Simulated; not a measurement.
`FB(F)S` + `C[SeH]` → `C[Se]B(F)F` + H₂S at 700 K and 1 bar (ligand exchange at a B–S bond).

Computed with an electronic-structure code on PBE0-D4/def2-TZVP structures; ΔE is electronic, products minus reactants. CCSD(T)/CBS adds triple-zeta CCSD(T) − MP2 to the extrapolated MP2 energy (def2 sets, frozen cores). This one scheme is used for every species. For Se outer-core shells are correlated without core-valence functions, which leaves a few kJ/mol of doubt a bond. Scalar relativity is left out up to krypton. Each species was taken in one conformer, which may not be the lowest.

```
     species  CCSD(T)/CBS energy (Eh)  H − E (kJ/mol)  S (J/(mol·K))
    `FB(F)S`               -622.90532            96.6          353.7
    `C[SeH]`              -2441.15625           157.6          325.3
`C[Se]B(F)F`              -2665.08866           190.7          440.9
         H₂S               -398.97279            64.8          236.9
```

H − E and S are ideal-gas, rigid-rotor, harmonic terms from PBE0-D4/def2-TZVP, for one conformer and one mirror image of each species. 1 Eh = 2625.50 kJ/mol, R = 8.31446 J/(mol·K).

**Question.** By hand: ΔE, ΔH, ΔS and ΔG.

**Answer.** ΔE = (-2665.08866) + (-398.97279) − (-622.90532) − (-2441.15625) = 0.00012 Eh = 0.3 kJ/mol. Δ(H − E) = 190.7 + 64.8 − 96.6 − 157.6 = 1.3, so ΔH = 1.6 kJ/mol. ΔS = 440.9 + 236.9 − 353.7 − 325.3 = -1.2 J/(mol·K). ΔG = 1.6 − 700 × (-1.2)/1000 = 2.4 kJ/mol.

**Question.** By hand: the equilibrium constant, and the temperature at which ΔG would vanish if ΔH and ΔS stayed fixed.

**Answer.** log₁₀ K = −ΔG/(RT ln 10) = -0.2. ΔH and −TΔS have one sign here, so there is no such temperature. One of them is within its doubt of zero, so this could turn.

TΔS isn't small against ΔH here. The sign of ΔG lies within the doubt. A doubt of 5 kJ/mol in ΔE shifts log₁₀ K by 0.4 here. Other conformers and mirror images would add mixing entropy, several J/(mol·K) or more a flexible species. These are equilibria of isolated gas molecules and say nothing of rates. Largest T1 diagnostic: 0.013 (customary marks: 0.02 for closed shells, 0.045 for open ones).

Wall times of runs on species here (3 to 8 atoms): PBE0-D4/def2-TZVP relaxation (4 runs), 0.6 to 24 s each; PBE0-D4/def2-TZVP vibrational analysis (4 runs), 2.9 s to 1.8 min each. They ran on 2 to 4 threads of AMD EPYC 7R13 or Arm Neoverse V1 (where recorded). Some hosts were shared, and the program was a development build.
